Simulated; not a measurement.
The geometry has D2d symmetry (within 0.05 Å) and had no frequency check at the DFT level, so a distortion to lower symmetry isn't ruled out.

Species: Ge29H32(CH3)4 nanodot, groups spread as far apart as possible (charge 0, multiplicity 1).

All values below come from an electronic-structure code with PBE-D3(BJ)/def2-SVP.

Input:
```yaml
crystal:
  periodic: [false, false, false]
  atoms:
    - { symbol: Ge, position_ang: [-0.000075, 0.000096, -0.000012] }
    - { symbol: Ge, position_ang: [-1.419697, -1.417252, 1.41966] }
    - { symbol: Ge, position_ang: [-1.42735, 1.418996, -1.410467] }
    - { symbol: Ge, position_ang: [1.417964, -1.429531, -1.408893] }
    - { symbol: Ge, position_ang: [1.428905, 1.427922, 1.399644] }
    - { symbol: Ge, position_ang: [-2.856218, -2.858543, 0.034136] }
    - { symbol: Ge, position_ang: [-2.845954, -0.018681, -2.816527] }
    - { symbol: Ge, position_ang: [-2.82711, 0.022072, 2.835241] }
    - { symbol: Ge, position_ang: [-2.852494, 2.86222, -0.015207] }
    - { symbol: Ge, position_ang: [-0.020591, -2.841368, -2.820841] }
    - { symbol: Ge, position_ang: [0.017217, -2.820171, 2.842135] }
    - { symbol: Ge, position_ang: [0.001799, 2.819642, -2.842958] }
    - { symbol: Ge, position_ang: [0.001575, 2.841349, 2.82134] }
    - { symbol: Ge, position_ang: [2.852766, -2.862155, -0.012656] }
    - { symbol: Ge, position_ang: [2.827384, -0.002661, -2.835043] }
    - { symbol: Ge, position_ang: [2.845728, -0.000846, 2.816541] }
    - { symbol: Ge, position_ang: [2.855803, 2.858931, -0.006347] }
    - { symbol: Ge, position_ang: [-4.250708, -1.532942, -1.49134] }
    - { symbol: Ge, position_ang: [-4.238718, 1.536819, 1.517937] }
    - { symbol: Ge, position_ang: [-1.530159, -4.249606, -1.494212] }
    - { symbol: Ge, position_ang: [-1.538992, -1.533605, -4.236912] }
    - { symbol: Ge, position_ang: [-1.509929, 1.536119, 4.247077] }
    - { symbol: Ge, position_ang: [-1.514962, 4.251461, 1.504758] }
    - { symbol: Ge, position_ang: [1.526481, -4.239964, 1.527479] }
    - { symbol: Ge, position_ang: [1.536146, -1.502579, 4.248489] }
    - { symbol: Ge, position_ang: [1.511093, 1.501028, -4.2587] }
    - { symbol: Ge, position_ang: [1.520944, 4.237827, -1.538071] }
    - { symbol: Ge, position_ang: [4.248774, -1.526616, 1.502766] }
    - { symbol: Ge, position_ang: [4.240732, 1.520421, -1.529242] }
    - { symbol: H, position_ang: [-3.751406, 0.886949, -3.713868] }
    - { symbol: H, position_ang: [-3.727886, -0.882447, 3.738389] }
    - { symbol: H, position_ang: [0.884406, -3.744796, -3.720858] }
    - { symbol: H, position_ang: [-0.888859, -3.715761, 3.748888] }
    - { symbol: H, position_ang: [-0.909099, 3.716097, -3.743991] }
    - { symbol: H, position_ang: [0.913628, 3.743546, 3.715446] }
    - { symbol: H, position_ang: [3.727182, -0.915153, -3.731136] }
    - { symbol: H, position_ang: [3.752243, 0.910473, 3.707034] }
    - { symbol: H, position_ang: [-4.930815, -2.524728, -2.487997] }
    - { symbol: H, position_ang: [-5.386201, -0.776175, -0.746409] }
    - { symbol: H, position_ang: [-5.377717, 0.779805, 0.778617] }
    - { symbol: H, position_ang: [-4.914082, 2.528368, 2.518017] }
    - { symbol: H, position_ang: [-2.522888, -4.931847, -2.488448] }
    - { symbol: H, position_ang: [-0.769156, -5.383504, -0.751152] }
    - { symbol: H, position_ang: [-2.535724, -2.531125, -4.905075] }
    - { symbol: H, position_ang: [-0.789674, -0.781665, -5.37069] }
    - { symbol: H, position_ang: [-2.50161, 2.535361, 4.920198] }
    - { symbol: H, position_ang: [-0.755164, 0.784014, 5.377118] }
    - { symbol: H, position_ang: [-2.50053, 4.934598, 2.50549] }
    - { symbol: H, position_ang: [-0.757699, 5.38467, 0.75684] }
    - { symbol: H, position_ang: [0.76574, -5.380727, 0.79474] }
    - { symbol: H, position_ang: [2.519396, -4.912966, 2.527834] }
    - { symbol: H, position_ang: [0.786716, -0.7401, 5.375138] }
    - { symbol: H, position_ang: [2.531121, -2.495523, 4.925976] }
    - { symbol: H, position_ang: [0.754696, 0.739921, -5.381606] }
    - { symbol: H, position_ang: [2.503181, 2.493481, -4.941158] }
    - { symbol: H, position_ang: [0.76615, 5.379273, -0.800256] }
    - { symbol: H, position_ang: [2.508142, 4.909964, -2.544652] }
    - { symbol: H, position_ang: [4.927746, -2.5117, 2.506818] }
    - { symbol: H, position_ang: [5.385138, -0.776546, 0.752413] }
    - { symbol: H, position_ang: [5.378867, 0.767589, -0.784349] }
    - { symbol: H, position_ang: [4.917204, 2.503617, -2.536791] }
    - { symbol: C, position_ang: [-3.978367, -3.984018, 1.226663] }
    - { symbol: H, position_ang: [-4.63224, -4.642077, 0.62229] }
    - { symbol: H, position_ang: [-4.606167, -3.335444, 1.868131] }
    - { symbol: H, position_ang: [-3.327805, -4.607644, 1.870203] }
    - { symbol: C, position_ang: [3.985373, 3.994068, 1.169907] }
    - { symbol: H, position_ang: [4.616148, 3.35076, 1.813751] }
    - { symbol: H, position_ang: [3.338835, 4.624016, 1.81134] }
    - { symbol: H, position_ang: [4.636449, 4.646118, 0.556074] }
    - { symbol: C, position_ang: [-3.981248, 3.989589, -1.199684] }
    - { symbol: H, position_ang: [-4.613387, 3.342106, -1.837977] }
    - { symbol: H, position_ang: [-3.334283, 4.613548, -1.846516] }
    - { symbol: H, position_ang: [-4.630976, 4.647373, -0.590557] }
    - { symbol: C, position_ang: [3.973459, -3.997721, -1.196959] }
    - { symbol: H, position_ang: [3.32209, -4.627297, -1.833855] }
    - { symbol: H, position_ang: [4.628629, -4.650127, -0.587884] }
    - { symbol: H, position_ang: [4.599895, -3.354597, -1.845218] }
basis:
  gaussian: { orbitals: def2-svp }
hamiltonian:
  xc: pbe
  dispersion: d3bj
output:
  orbitals: { seedname: orb }
  forces: true
scf:
  lower_state_search: light
magnetization:
  spin_polarized: false
```

Output:

```
Functional definition: PBE
13363 factors; their error is unknown
mean field evaluation 1: about -1643414.7487 eV, gradient 1.4e2 eV
mean field evaluation 2: about -1643326.5535 eV, gradient 2.2e2 eV
mean field evaluation 4: about -1643448.4538 eV, gradient 3.0e1 eV
mean field evaluation 8: about -1643451.3974 eV, gradient 1.9e0 eV
mean field evaluation 16: about -1643450.3194 eV, gradient 7.4e-2 eV
mean field -1643450.31946157 eV, -60395.6852695764 hartree, gradient 6.1e-5 eV, S^2 0.000000; 0 other end points of the search recorded, 0 dependent functions left out
reference -1643450.31957834 eV, -60395.6852738677 hartree; 498, 498 occupied and 706, 706 virtual orbitals, 13363 factors
Total energy: -1643455.73246229 eV, -60395.8841936837 hartree
Atom 0 at    -0.000075     0.000096    -0.000012 Å, force     0.000002    -0.000042     0.000002 eV/Å
Atom 1 at    -1.419697    -1.417252     1.419660 Å, force    -0.000296    -0.000135    -0.001848 eV/Å
Atom 2 at    -1.427350     1.418996    -1.410467 Å, force    -0.000209     0.000194     0.001924 eV/Å
Atom 3 at     1.417964    -1.429531    -1.408893 Å, force     0.000209    -0.000189     0.001790 eV/Å
Atom 4 at     1.428905     1.427922     1.399644 Å, force     0.000178     0.000239    -0.001894 eV/Å
Atom 5 at    -2.856218    -2.858543     0.034136 Å, force     0.000255     0.000216     0.000016 eV/Å
Atom 6 at    -2.845954    -0.018681    -2.816527 Å, force     0.000405    -0.002250    -0.001271 eV/Å
Atom 7 at    -2.827110     0.022072     2.835241 Å, force     0.000315     0.002229     0.001124 eV/Å
Atom 8 at    -2.852494     2.862220    -0.015207 Å, force     0.000119    -0.000410    -0.000156 eV/Å
Atom 9 at    -0.020591    -2.841368    -2.820841 Å, force    -0.002117     0.000021    -0.000882 eV/Å
Atom 10 at     0.017217    -2.820171     2.842135 Å, force     0.002125     0.000090     0.001075 eV/Å
Atom 11 at     0.001799     2.819642    -2.842958 Å, force     0.002196    -0.000040    -0.000971 eV/Å
Atom 12 at     0.001575     2.841349     2.821340 Å, force    -0.002180     0.000010     0.000897 eV/Å
Atom 13 at     2.852766    -2.862155    -0.012656 Å, force    -0.000047     0.000323     0.000140 eV/Å
Atom 14 at     2.827384    -0.002661    -2.835043 Å, force    -0.000275     0.002040    -0.001164 eV/Å
Atom 15 at     2.845728    -0.000846     2.816541 Å, force    -0.000445    -0.002139     0.001314 eV/Å
Atom 16 at     2.855803     2.858931    -0.006347 Å, force    -0.000044    -0.000407     0.000051 eV/Å
Atom 17 at    -4.250708    -1.532942    -1.491340 Å, force    -0.003177    -0.002822    -0.002081 eV/Å
Atom 18 at    -4.238718     1.536819     1.517937 Å, force    -0.003262     0.002893     0.002211 eV/Å
Atom 19 at    -1.530159    -4.249606    -1.494212 Å, force    -0.003000    -0.003263    -0.002153 eV/Å
Atom 20 at    -1.538992    -1.533605    -4.236912 Å, force    -0.000726    -0.000858    -0.003601 eV/Å
Atom 21 at    -1.509929     1.536119     4.247077 Å, force    -0.000679     0.000798     0.003588 eV/Å
Atom 22 at    -1.514962     4.251461     1.504758 Å, force    -0.003024     0.003288     0.002140 eV/Å
Atom 23 at     1.526481    -4.239964     1.527479 Å, force     0.002851    -0.003165     0.002132 eV/Å
Atom 24 at     1.536146    -1.502579     4.248489 Å, force     0.000820    -0.000798     0.003528 eV/Å
Atom 25 at     1.511093     1.501028    -4.258700 Å, force     0.000709     0.000820    -0.003562 eV/Å
Atom 26 at     1.520944     4.237827    -1.538071 Å, force     0.002965     0.003291    -0.002056 eV/Å
Atom 27 at     4.248774    -1.526616     1.502766 Å, force     0.003193    -0.002757     0.002168 eV/Å
Atom 28 at     4.240732     1.520421    -1.529242 Å, force     0.003186     0.002845    -0.002286 eV/Å
Atom 29 at    -3.751406     0.886949    -3.713868 Å, force    -0.000958     0.000591    -0.000310 eV/Å
Atom 30 at    -3.727886    -0.882447     3.738389 Å, force    -0.000966    -0.000619     0.000298 eV/Å
Atom 31 at     0.884406    -3.744796    -3.720858 Å, force     0.000620    -0.001016    -0.000177 eV/Å
Atom 32 at    -0.888859    -3.715761     3.748888 Å, force    -0.000562    -0.000947     0.000150 eV/Å
Atom 33 at    -0.909099     3.716097    -3.743991 Å, force    -0.000587     0.001020    -0.000142 eV/Å
Atom 34 at     0.913628     3.743546     3.715446 Å, force     0.000587     0.001006     0.000139 eV/Å
Atom 35 at     3.727182    -0.915153    -3.731136 Å, force     0.000869    -0.000594    -0.000274 eV/Å
Atom 36 at     3.752243     0.910473     3.707034 Å, force     0.000950     0.000587     0.000261 eV/Å
Atom 37 at    -4.930815    -2.524728    -2.487997 Å, force     0.001937     0.002443     0.001174 eV/Å
Atom 38 at    -5.386201    -0.776175    -0.746409 Å, force    -0.001319     0.001284     0.000914 eV/Å
Atom 39 at    -5.377717     0.779805     0.778617 Å, force    -0.001481    -0.001120    -0.000799 eV/Å
Atom 40 at    -4.914082     2.528368     2.518017 Å, force     0.002070    -0.002338    -0.001053 eV/Å
Atom 41 at    -2.522888    -4.931847    -2.488448 Å, force     0.002331     0.002099     0.001084 eV/Å
Atom 42 at    -0.769156    -5.383504    -0.751152 Å, force     0.001023    -0.001395     0.000883 eV/Å
Atom 43 at    -2.535724    -2.531125    -4.905075 Å, force     0.000907     0.000836     0.001726 eV/Å
Atom 44 at    -0.789674    -0.781665    -5.370690 Å, force     0.000471     0.000363    -0.000715 eV/Å
Atom 45 at    -2.501610     2.535361     4.920198 Å, force     0.000938    -0.000930    -0.001705 eV/Å
Atom 46 at    -0.755164     0.784014     5.377118 Å, force     0.000528    -0.000420     0.000705 eV/Å
Atom 47 at    -2.500530     4.934598     2.505490 Å, force     0.002344    -0.002094    -0.001161 eV/Å
Atom 48 at    -0.757699     5.384670     0.756840 Å, force     0.001003     0.001414    -0.000933 eV/Å
Atom 49 at     0.765740    -5.380727     0.794740 Å, force    -0.001159    -0.001262    -0.000991 eV/Å
Atom 50 at     2.519396    -4.912966     2.527834 Å, force    -0.002413     0.001939    -0.001185 eV/Å
Atom 51 at     0.786716    -0.740100     5.375138 Å, force    -0.000381     0.000296     0.000744 eV/Å
Atom 52 at     2.531121    -2.495523     4.925976 Å, force    -0.000790     0.000746    -0.001747 eV/Å
Atom 53 at     0.754696     0.739921    -5.381606 Å, force    -0.000463    -0.000336    -0.000745 eV/Å
Atom 54 at     2.503181     2.493481    -4.941158 Å, force    -0.000838    -0.000847     0.001747 eV/Å
Atom 55 at     0.766150     5.379273    -0.800256 Å, force    -0.001122     0.001323     0.000994 eV/Å
Atom 56 at     2.508142     4.909964    -2.544652 Å, force    -0.002439    -0.001957     0.001216 eV/Å
Atom 57 at     4.927746    -2.511700     2.506818 Å, force    -0.001926     0.002454    -0.001172 eV/Å
Atom 58 at     5.385138    -0.776546     0.752413 Å, force     0.001302     0.001270    -0.000930 eV/Å
Atom 59 at     5.378867     0.767589    -0.784349 Å, force     0.001462    -0.001123     0.000779 eV/Å
Atom 60 at     4.917204     2.503617    -2.536791 Å, force    -0.002086    -0.002343     0.001051 eV/Å
Atom 61 at    -3.978367    -3.984018     1.226663 Å, force     0.002981     0.003152     0.001189 eV/Å
Atom 62 at    -4.632240    -4.642077     0.622290 Å, force    -0.001532    -0.001315     0.000348 eV/Å
Atom 63 at    -4.606167    -3.335444     1.868131 Å, force    -0.000934     0.001522     0.002002 eV/Å
Atom 64 at    -3.327805    -4.607644     1.870203 Å, force     0.001447    -0.000977     0.001762 eV/Å
Atom 65 at     3.985373     3.994068     1.169907 Å, force    -0.002974    -0.003203     0.001228 eV/Å
Atom 66 at     4.616148     3.350760     1.813751 Å, force     0.001068    -0.001545     0.001975 eV/Å
Atom 67 at     3.338835     4.624016     1.811340 Å, force    -0.001437     0.000906     0.001873 eV/Å
Atom 68 at     4.636449     4.646118     0.556074 Å, force     0.001502     0.001344     0.000350 eV/Å
Atom 69 at    -3.981248     3.989589    -1.199684 Å, force     0.003088    -0.003218    -0.001290 eV/Å
Atom 70 at    -4.613387     3.342106    -1.837977 Å, force    -0.001063    -0.001584    -0.002058 eV/Å
Atom 71 at    -3.334283     4.613548    -1.846516 Å, force     0.001424     0.000925    -0.001891 eV/Å
Atom 72 at    -4.630976     4.647373    -0.590557 Å, force    -0.001520     0.001352    -0.000391 eV/Å
Atom 73 at     3.973459    -3.997721    -1.196959 Å, force    -0.002968     0.003067    -0.001156 eV/Å
Atom 74 at     3.322090    -4.627297    -1.833855 Å, force    -0.001434    -0.000872    -0.001851 eV/Å
Atom 75 at     4.628629    -4.650127    -0.587884 Å, force     0.001446    -0.001416    -0.000280 eV/Å
Atom 76 at     4.599895    -3.354597    -1.845218 Å, force     0.001007     0.001513    -0.001810 eV/Å
Dipole moment:    -0.000116     0.000219    -0.000053 e Å
```
